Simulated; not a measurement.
Species: C$_{4}$H$_{6}$B, net charge -1, singlet state. It need not be the lowest isomer of its formula. Whether it binds its extra electron was not tested at this geometry. 
Geometry from a B3LYP-D3(BJ)/def2-TZVP optimisation:
SMILES: C#CB([CH2-])C
```xyz
11

C      2.2254    -0.3153     0.4994
C      1.0591    -0.0714     0.2538
B     -0.4440     0.1785    -0.0759
C     -1.0283     1.4997     0.0475
C     -1.2668    -1.1277    -0.5529
H      3.2466    -0.5039     0.7196
H     -0.4734     2.3800     0.3690
H     -2.0767     1.7049    -0.1762
H     -1.2608    -1.9206     0.2072
H     -0.8385    -1.5783    -1.4585
H     -2.3136    -0.8857    -0.7686
```
Charge -1, spin multiplicity 1.

Basis-set convergence of Hartree-Fock and MP2 correlation energies (hartree) with the program. Correlated levels leave the core frozen unless marked. No spin-orbit coupling. No relativistic terms. This anion needs diffuse functions, which these sets lack.

```json
[
 {"basis": "cc-pVDZ", "functions": "100", "E(HF)": "-179.59122", "E(corr, MP2)": "-0.63244"},
 {"basis": "cc-pVTZ", "functions": "234", "E(HF)": "-179.64623", "E(corr, MP2)": "-0.77131"},
 {"basis": "cc-pVQZ", "functions": "455", "E(HF)": "?", "E(corr, MP2)": "?"}
]
```

### Question
Complete the blanks.

### Answer

- cc-pVQZ, E(HF): -179.65971
- cc-pVQZ, E(corr, MP2): -0.81928
